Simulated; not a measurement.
A set of 12 reactions (redistribution), with CCSD(T)/CBS values in kJ/mol:

```json
{"reaction": "`C[SiH2]B(N)Cl` + `F[CH2][SnH3]` → `NB(Cl)CF` + `C[SiH2][SnH3]`", "ΔE": "-68.2"}
{"reaction": "`[SiH3][CH2][InH][SiH3]` + `FC(F)([SiH3])[SiH3]` → `FC([SiH3])([SiH3])[SiH3]` + `F[CH2][InH][SiH3]`", "ΔE": "54.2"}
{"reaction": "`CO[SiH2]CO` + `[OH][Al]([F])[Br]` → `OC[SiH2]Br` + `C[O][Al]([OH])[F]`", "ΔE": "18.9"}
{"reaction": "`C[SiH](C)O[SiH](C)C` + `BOB` → 2 `BO[SiH](C)C`", "ΔE": "-7.8"}
{"reaction": "`[SiH3][CH2][InH][SiH3]` + `[AlH2][SeH]` → `[SiH3][InH][SeH]` + `[AlH2][CH2][SiH3]`", "ΔE": "-13.7"}
{"reaction": "`C#C[SiH](N)[GaH2]` + `C#C[SiH2]O` → `N[SiH](O)[GaH2]` + `C#C[SiH2]C#C`", "ΔE": "-1.7"}
{"reaction": "`C[NH][Zr]([Cl])([NH]C)[NH]C` + `C[N](C)[W](=[O])(=[O])[F]` → `C[NH][Zr]([NH]C)([NH]C)[N](C)C` + `[O]=[W](=[O])([F])[Cl]`", "ΔE": "108.6"}
{"reaction": "`C#C[SiH](N)[GaH2]` + `[O]1[SiH2][SnH2]1` → `C#C[SiH2][GaH2]` + `N[SiH]1[O][SnH2]1`", "ΔE": "-36.9"}
{"reaction": "`C[SiH2]B(N)Cl` + `CB(O)[SiH2][SiH3]` → `C[SiH2]B(O)Cl` + `CB(N)[SiH2][SiH3]`", "ΔE": "-0.4"}
{"reaction": "`C[SiH2]B(N)Cl` + `COB(N)F` → `C[SiH2]OB(N)F` + `CB(N)Cl`", "ΔE": "-219.9"}
{"reaction": "`C[SiH](C)O[SiH](C)C` + `B[SeH]` → `C[SiH](C)[SeH]` + `BO[SiH](C)C`", "ΔE": "3.6"}
{"reaction": "`C[SiH2][CH2][SbH2]` + `O[SiH2][SiH2]Cl` → `C[SiH2][SiH2]Cl` + `O[SiH2][CH2][SbH2]`", "ΔE": "-15.2"}
```

Program: an electronic-structure code. Geometries: PBE0-D4/def2-TZVP. ΔE: electronic, gas phase. CCSD(T)/CBS adds triple-zeta CCSD(T) − MP2 to the extrapolated MP2 energy (def2 sets, frozen cores). This one scheme is used for every species. Functionals use def2-TZVPP. B3LYP here is the variant with VWN-RPA as its local correlation; programs differ in this. Elements past krypton have def2 core potentials. For Br, Ga, In, Sb, Se, Sn, W, Zr outer-core shells are correlated without core-valence functions, which leaves a few kJ/mol of doubt a bond. Scalar relativity is left out up to krypton. One conformer a species, not always the lowest.

Give the mean, mean absolute and largest difference (level minus CCSD(T)/CBS, kJ/mol) for: PBE-D4, r2SCAN-D4, B3LYP-D4, ωB97X-V, B2PLYP, r2SCAN, HF/def2-TZVPP, SCS-MP2/def2-TZVPP, CCSD/def2-TZVPP, CCSD(T)/def2-TZVPP, HF/def2-QZVPP, SCS-MP2/def2-QZVPP, HF/CBS(def2), CCSD/CBS(def2). (Best estimate.)

The program gave:
```
             level  mean  mean absolute  largest
            PBE-D4  -1.3            5.6     23.4
         r2SCAN-D4  -1.4            2.4     -6.4
          B3LYP-D4  -1.4            2.7     -8.2
           ωB97X-V  -0.2            1.9      7.3
            B2PLYP  -1.6            1.7     -5.8
            r2SCAN  -1.6            2.4     -6.9
     HF/def2-TZVPP  -0.1            6.3     14.7
SCS-MP2/def2-TZVPP  -0.4            1.5     -5.8
   CCSD/def2-TZVPP   0.4            1.0      2.4
CCSD(T)/def2-TZVPP   0.6            1.4      2.9
     HF/def2-QZVPP  -0.3            6.3    -15.4
SCS-MP2/def2-QZVPP  -0.8            1.4     -6.8
      HF/CBS(def2)  -0.4            6.3    -15.6
    CCSD/CBS(def2)  -0.2            1.1     -3.5
```

The largest T1 diagnostic in the set is 0.022, for `[O]=[W](=[O])([F])[Cl]` (customary mark 0.02).

CCSD(T)/CBS is a level of theory with its own doubt, and the functionals carry their triple-zeta basis error, so these figures describe this set and don't rank the functionals.

Wall times of runs on species here (5 to 28 atoms): PBE-D4/def2-TZVPP single point (41 runs), 1.1 to 12 s each on 2 to 5 threads, plus one NVIDIA H100 GPU for 6 of the runs; r2SCAN-D4/def2-TZVPP single point (41 runs), 1.6 to 18 s each on 2 to 5 threads, plus one NVIDIA H100 GPU for 6 of the runs; wB97X-V/def2-TZVPP single point (41 runs), 2.1 to 23 s each on 2 to 5 threads, plus one NVIDIA H100 GPU for 6 of the runs; MP2/def2-QZVPP single point (34 runs), 5.5 to 45 s each on 2 to 5 threads, plus one NVIDIA H100 GPU for 6 of the runs; PBE0-D4/def2-TZVP relaxation (41 runs), 8 s to 3.2 min each on 2 to 5 threads, plus one NVIDIA H100 GPU for 7 of the runs; PBE0-D4/def2-TZVP vibrational analysis (29 runs), 24 s to 7.8 min each on 2 to 4 threads, plus one NVIDIA H100 GPU for one of the runs. They ran on various AMD EPYC, Arm Neoverse and Intel Xeon processors (where recorded). Some hosts and some GPUs were shared, and the program was a development build.
